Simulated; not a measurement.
Breaking the Pb1–H2 bond in H3NPb (SMILES [NH2][PbH]) (multiplicity 1 held, fragments rigid). Energies count from the point at 1.865 Å.
Geometry at that point (charge 0, multiplicity 1):
```tsv
atom	x (Å)	y (Å)	z (Å)
Pb	-0.0569	0.1346	0.1663
H	-0.7454	1.2445	-1.1645
N	0.5644	-1.2798	-1.2998
H	0.4288	-1.1744	-2.2940
H	1.0352	-2.1459	-1.0822
```

| level | energy at R = 5.967 Å (kcal/mol) | cost |
|---|---|---|
| R-HF/def2-SVP | 126.96 | - |
| U-HF/def2-SVP | 39.54 | - |
| R-MP2/def2-SVP | 81.13 | - |
| U-MP2/def2-SVP | 52.74 | - |
| R-SCS-MP2/def2-SVP | 72.47 | - |
| U-SCS-MP2/def2-SVP | 55.06 | - |
| R-CCSD/def2-SVP | 62.38 | - |
| U-CCSD/def2-SVP | 56.32 | - |
| R-CCSD(T)/def2-SVP | 43.07 | - |
| U-CCSD(T)/def2-SVP | 56.61 | - |
| R-CCSDT/def2-SVP | 57.15 | - |
| R-CCSDT(Q)/def2-SVP | 56.98 | - |
| CASSCF(2,2)/def2-SVP | 52.10 | - |
| SC-NEVPT2 on CASSCF(2,2)/def2-SVP | 54.70 | ×1 |
| FIC-NEVPT4(SD) on CASSCF(2,2)/def2-SVP | 56.43 | ×1 |
| FIC-MRCISD on CASSCF(2,2)/def2-SVP | 56.53 | - |
| FIC-MRCISD+Q on CASSCF(2,2)/def2-SVP | 56.99 | ×1 |

The rows run from 39.54 (U-HF/def2-SVP) to 126.96 kcal/mol (R-HF/def2-SVP). In def2-SVP the value moves U-HF 39.54, U-MP2 52.74, U-CCSD 56.32, U-CCSD(T) 56.61, a shift of 17.07 from U-HF to U-CCSD(T). At this length R-CCSD ends too high (62.38) and R-CCSD(T) falls too low (43.07), against 56.98 from R-CCSDT(Q) and 56.99 from FIC-MRCISD+Q: both are failures of these methods on a closed-shell reference at a broken bond, not the bond's true energy.

R- and RO- levels are restricted; in cc, def2 and unpolarised 6-31G sets they are followed outwards from rest. U- levels take the lowest unrestricted solution at each point, which mixes spins at long bonds. Active spaces are followed from a long bond inwards. Levels need not reach the same state.

Cores are frozen in the correlated methods. Filled d and f shells under p-block atoms count as core.

Doubts at one or more of the structures used: a restricted determinant that unrestricted orbitals would lower (R-HF/def2-SVP, R-MP2/def2-SVP, R-SCS-MP2/def2-SVP, R-CCSD/def2-SVP, R-CCSD(T)/def2-SVP, R-CCSDT/def2-SVP, R-CCSDT(Q)/def2-SVP); a spin-contaminated determinant (U-HF/def2-SVP, U-MP2/def2-SVP, U-SCS-MP2/def2-SVP, U-CCSD/def2-SVP, U-CCSD(T)/def2-SVP); other coupled-cluster roots lie near (R-CCSD/def2-SVP, R-CCSD(T)/def2-SVP, R-CCSDT/def2-SVP, R-CCSDT(Q)/def2-SVP); T1 above 0.05 (R-CCSD/def2-SVP, R-CCSD(T)/def2-SVP, R-CCSDT/def2-SVP, R-CCSDT(Q)/def2-SVP).

The values were computed with an electronic-structure code.  In def2 rows elements past Kr take small-core potentials, without spin–orbit coupling.

Costs are rough ratios of core time to FIC-NEVPT4(SD) on CASSCF(2,2)/def2-SVP (about 4 s over the structures, on one shared machine); a dash marks a level with no comparable run of its own.
